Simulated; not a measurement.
Consider the substitution at a C–Si bond: `C=C[SiH](F)O[SiH3]` + `[NH2][GeH2][F]` → `C=C[NH][GeH2][F]` + `F[SiH2]O[SiH3]`.

Computed with an electronic-structure code on PBE0-D4/def2-TZVP structures; ΔE is electronic, products minus reactants. CBS: MP2 limit from def2 TZ/QZ plus the TZ coupled-cluster correction, frozen cores. DFT in def2-TZVPP. For Ge outer-core shells are correlated without core-valence functions, which leaves a few kJ/mol of doubt a bond. Scalar relativity is left out up to krypton. Each species was taken in one conformer, which may not be the lowest.

```json
{"species": "`C=C[SiH](F)O[SiH3]`", "B2PLYP energy (Eh)": "-834.33343"}
{"species": "`[NH2][GeH2][F]`", "B2PLYP energy (Eh)": "-2233.66105"}
{"species": "`C=C[NH][GeH2][F]`", "B2PLYP energy (Eh)": "-2311.00871"}
{"species": "`F[SiH2]O[SiH3]`", "B2PLYP energy (Eh)": "-756.96815"}
```

Work out ΔE.

ΔE = (-2311.00871) + (-756.96815) − (-834.33343) − (-2233.66105) = 0.01762 Eh = +46.3 kJ/mol. CCSD(T)/CBS gives +53.4 kJ/mol.

Largest T1 diagnostic among the species: 0.012.

From PBE to PBE0 (25 % exact exchange), in def2-TZVPP and without D4, ΔE moves by +3.4 kJ/mol.

Wall times of runs on species here: PBE0-D4/def2-TZVP vibrational analysis (3 runs), 51 s to 2.1 min each. They ran on 2 threads of AMD EPYC 7R13 (where recorded), plus one NVIDIA H100 GPU for one of the runs. Some shared hosts and GPUs; development build.
